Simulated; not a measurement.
A set of 12 reactions (group exchange), with CCSD(T)/CBS values in kJ/mol:

```tsv
reaction	ΔE
`O[SiH2][O][GeH3]` + `CS[SiH3]` → `[SiH3]S[CH2][GeH3]` + `O[SiH2]O`	48.8
`Cl[Si](Cl)(c1ccccc1)c1ccccc1` + CH₄ → `C[Si](Cl)(Cl)c1ccccc1` + `c1ccccc1`	7.5
`SC[CH2][SnH3]` + `C[SiH2]C` → `C[SiH](C)[SnH3]` + `CCS`	-50.0
`FCOC(F)F` + `C=C(F)Cl` → `F/C(Cl)=C\C(F)F` + `OCF`	-0.5
`CCC1=C[SiH2]1` + `CCB(C)O` → `CCB(O)CC` + `CC1=C[SiH2]1`	18.5
`F/C(Cl)=C\[SiH3]` + `CC[O][InH2]` → `[SiH3][O][InH2]` + `CC/C=C(\F)Cl`	-160.5
`[CH3][Ga]([CH3])[SeH]` + `C=C(C)O` → `C/C(O)=C\[SeH]` + `[CH3][GaH][CH3]`	177.6
`C[SiH2][SiH2]S` + `C=C` → `C=C[SiH2][SiH2]S` + CH₄	-9.9
`BO[SiH2]F` + `C[SiH2]B[SiH3]` → `B[SiH2]B[SiH2]C` + `O[SiH2]F`	145.1
`CCN[SiH3]` + `[OH][AlH2]` → `[OH][AlH][CH2]N[SiH3]` + CH₄	-31.1
`FC(F)F` + `CC=O` → `CC(=O)C(F)F` + H–F	-10.5
`F[SiH]1CO1` + `NC(S)N[SiH3]` → `[SiH3]N[SiH]1CO1` + `NC(F)S`	74.9
```

Calculated with an electronic-structure code (gas phase, PBE0-D4/def2-TZVP geometries, no zero-point term in ΔE). CBS: MP2 limit from def2 TZ/QZ plus the TZ coupled-cluster correction, frozen cores. This one scheme is used for every species. Double bonds are as drawn, so ΔE can hold a change between cis and trans. Functionals use def2-TZVPP. B3LYP here is the variant with VWN-RPA as its local correlation; programs differ in this. Elements past krypton have def2 core potentials. For Ga, Ge, In, Se, Sn outer-core shells are correlated without core-valence functions, which leaves a few kJ/mol of doubt a bond. Scalar relativity is left out up to krypton. One conformer a species, not always the lowest.

(1) Give the mean, mean absolute and largest difference (level minus CCSD(T)/CBS, kJ/mol) for: PBE-D4, B3LYP-D4, ωB97X-V, ωB97M-V, B2PLYP, PBE0, B3LYP, MP2/def2-TZVPP, SCS-MP2/def2-TZVPP, HF/def2-QZVPP, MP2/def2-QZVPP, HF/CBS(def2), MP2/CBS(def2), CCSD/CBS(def2). (Estimate.)

The largest T1 diagnostic in the set is 0.016, for `CC[O][InH2]` (customary mark 0.02).

CCSD(T)/CBS is a level of theory with its own doubt, and the functionals carry their triple-zeta basis error, so these figures describe this set and don't rank the functionals.

## Answers

(1) The program gave:
```tsv
level	mean	mean absolute	largest
PBE-D4	-2.1	7.6	21.8
B3LYP-D4	1.6	4.4	11.3
ωB97X-V	1.3	4.9	12.3
ωB97M-V	0.9	4.1	10.7
B2PLYP	2.5	4.0	13.8
PBE0	-0.9	5.7	15.0
B3LYP	2.1	6.7	19.0
MP2/def2-TZVPP	1.9	3.6	10.5
SCS-MP2/def2-TZVPP	3.2	5.0	10.4
HF/def2-QZVPP	7.9	16.1	31.2
MP2/def2-QZVPP	0.9	3.3	8.7
HF/CBS(def2)	7.9	16.1	31.1
MP2/CBS(def2)	0.1	3.8	8.0
CCSD/CBS(def2)	0.4	2.2	-5.4
```

Wall times of runs on species here (2 to 25 atoms): PBE-D4/def2-TZVPP single point (46 runs), 0.2 to 9.5 s each on 2 to 11 threads, plus one NVIDIA H100 GPU for 3 of the runs; wB97X-V/def2-TZVPP single point (46 runs), 0.4 to 18 s each on 2 to 11 threads, plus one NVIDIA H100 GPU for 3 of the runs; MP2/def2-QZVPP single point (40 runs), 3.3 to 53 s each on 2 to 11 threads, plus one NVIDIA H100 GPU for 4 of the runs; PBE0-D4/def2-TZVP vibrational analysis (31 runs), 1.2 s to 5.3 min each on 2 to 4 threads. They ran on various AMD EPYC, Arm Neoverse and Intel Xeon processors (where recorded). Some hosts and some GPUs were shared with other jobs. The program was a development build.
